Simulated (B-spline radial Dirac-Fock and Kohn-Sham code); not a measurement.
## Form factor and incoherent scattering function of Rf⁶⁰⁺

System: Rf⁶⁰⁺, 1s2 2s2 2p6 3s2 3p6 3d10 4s2 4p6 4d8 (predicted ground configuration).

Level of theory: Dirac-Fock orbitals of the configuration average with a finite nucleus; an atomic code on a B-spline grid. f₀ is the Fourier transform of the spherical electron density, S the Waller-Hartree incoherent function, and s = sin θ/λ. The electron scattering factor follows from the Mott-Bethe formula f_e = 0.023934 Å⁻¹·(Z − f₀)/s².

```
s (Å⁻¹)      f₀       S  f_e (Å)
      0  44.000   0.000        –
   0.05  43.971   0.024  574.692
   0.07  43.943   0.048  293.346
   0.08  43.926   0.062  224.657
    0.1  43.885   0.097  143.880
   0.13  43.805   0.164   85.248
   0.16  43.706   0.248   56.370
    0.2  43.542   0.386   36.175
   0.25  43.287   0.598   23.250
   0.31  42.912   0.910   15.214
   0.39  42.297   1.413    9.709
   0.49  41.360   2.167    6.244
   0.61  40.018   3.221    4.115
   0.76  38.068   4.698    2.732
   0.95  35.303   6.700    1.822
   1.19  31.616   9.245    1.223
   1.49  27.169  12.247    0.828
   1.86  22.522  15.593    0.564
   2.32  18.370  19.265    0.381
    2.9  15.105  23.109    0.253
   3.62  12.385  26.668    0.167
   4.53   9.508  29.903    0.110
   5.66   6.878  32.920    0.073
```

f₀ starts at the number of electrons, 44, and has fallen to half at s ≈ 1.92 Å⁻¹. The sum of ⟨r²⟩ over the electrons is 1.568 bohr². For an ion f_e diverges as s goes to zero, because of the net charge.

Values without a named source are computed, but for edge energies of neutral atoms, which are taken from tables.
